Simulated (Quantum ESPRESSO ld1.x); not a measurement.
Bk3+, configuration [Rn] 5f(up 6, down 2) (spins set by hand, not the high-spin state).

Calculated with ld1.x of Quantum ESPRESSO 7.5: scalar-relativistic Kohn-Sham, LDA (Slater exchange, Perdew-Wang correlation), spin-polarised, spherical densities, point nucleus.

Energy parts (eV):
| part | energy |
|---|---|
| total | -872404.4 |
| kinetic | 1053436.4 |
| electron-nucleus | -2231618.3 |
| Hartree | 319489.2 |
| exchange-correlation | -13711.6 |

Orbitals (lengths in bohr, moments of r in powers of bohr; r(90%) holds 90 % of the orbital's charge):
orbital,occ.,eigenvalue (eV),<1/r>,r(90%),<r^2>,<r>
1s down,1,-132305,136.0,0.0234,0.0002240,0.01258
1s up,1,-132305,136.0,0.0234,0.0002240,0.01258
2s up,1,-25275.6,32.06,0.0827,0.003325,0.05278
2s down,1,-25275.6,32.06,0.0827,0.003325,0.05278
2p up,3,-20564.0,25.85,0.0819,0.003070,0.05001
2p down,3,-20564.0,25.85,0.0819,0.003070,0.05001
3s up,1,-6510.03,11.74,0.201,0.02133,0.1364
3s down,1,-6509.54,11.74,0.201,0.02133,0.1364
3p up,3,-5219.98,10.02,0.213,0.02342,0.1420
3p down,3,-5219.46,10.02,0.213,0.02342,0.1420
3d up,5,-4197.56,9.235,0.200,0.01959,0.1295
3d down,5,-4197.14,9.235,0.200,0.01959,0.1295
4s up,1,-1729.73,5.140,0.420,0.09734,0.2937
4s down,1,-1729.36,5.140,0.420,0.09734,0.2937
4p up,3,-1309.66,4.446,0.460,0.1155,0.3190
4p down,3,-1309.32,4.446,0.460,0.1155,0.3190
4d up,5,-920.980,4.014,0.487,0.1252,0.3300
4d down,5,-920.603,4.014,0.487,0.1251,0.3300
4f up,7,-520.232,3.677,0.495,0.1204,0.3215
4f down,7,-519.707,3.677,0.495,0.1203,0.3215
5s up,1,-416.193,2.362,0.846,0.4030,0.6004
5s down,1,-414.594,2.367,0.845,0.4020,0.5997
5p up,3,-282.712,2.016,0.965,0.5182,0.6795
5p down,3,-280.728,2.020,0.964,0.5167,0.6785
5d up,5,-151.774,1.688,1.14,0.7052,0.7882
5d down,5,-149.489,1.691,1.14,0.7037,0.7872
6s up,1,-83.7057,1.014,1.85,1.909,1.308
6s down,1,-81.6659,1.008,1.87,1.931,1.315
6p up,3,-51.5126,0.7997,2.32,2.928,1.616
6p down,3,-50.0186,0.7900,2.35,2.991,1.633
5f up,6,-33.0132,1.147,1.83,1.603,1.153
5f down,2,-30.8122,1.136,1.87,1.664,1.171

The highest occupied level is 5f down at -30.812 eV. The density falls to 0.001 e/bohr^3 at r = 3.40 bohr.

Cost: the run behind this took 0.96 s on one thread of Intel Xeon at 2.6 GHz. The host was shared with other jobs.
